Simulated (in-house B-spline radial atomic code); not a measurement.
Orbital energies and mean radii along the 99-electron series, configuration 1s2 2s2 2p6 3s2 3p6 3d10 4s2 4p6 4d10 4f14 5s2 5p6 5d10 5f5/2(6) 5f7/2(7) 6s2 6p6. The effective charge is n√(-2ε), a non-relativistic measure. Computed with an all-electron radial atomic-structure program (B-spline basis): Dirac-Hartree-Fock, jj configuration that fills j = l - 1/2 first, finite nuclei.

For ions that NIST doesn't list, the configuration is carried over from the isoelectronic series.

```tsv
ion	Z	energy of 6s1/2 (Eh)	mean radius of 6s1/2 (bohr)	energy of 6p3/2 (Eh)	mean radius of 6p3/2 (bohr)	effective charge of 6s1/2
Rg12+	111	-12.273	0.92738	-8.745	1.1402	29.727
Cn13+	112	-13.441	0.90313	-9.6655	1.1087	31.108
Fl15+	114	-15.916	0.85792	-11.608	1.0514	33.852
Mc16+	115	-17.226	0.83679	-12.629	1.0252	35.217
Lv17+	116	-18.583	0.81657	-13.683	1.0006	36.578
Ts18+	117	-19.989	0.79717	-14.77	0.9772	37.937
Og19+	118	-21.445	0.77854	-15.89	0.95506	39.294
```

Q: How does the screening of 6s1/2 change?

A: Z less the effective charge goes from 81.27 at Z = 111 to 78.71 at Z = 118.

Run times: 7 timed runs behind this took 1.1 to 1.6 s of wall time each (median 1.3 s), on one thread (processor not recorded).
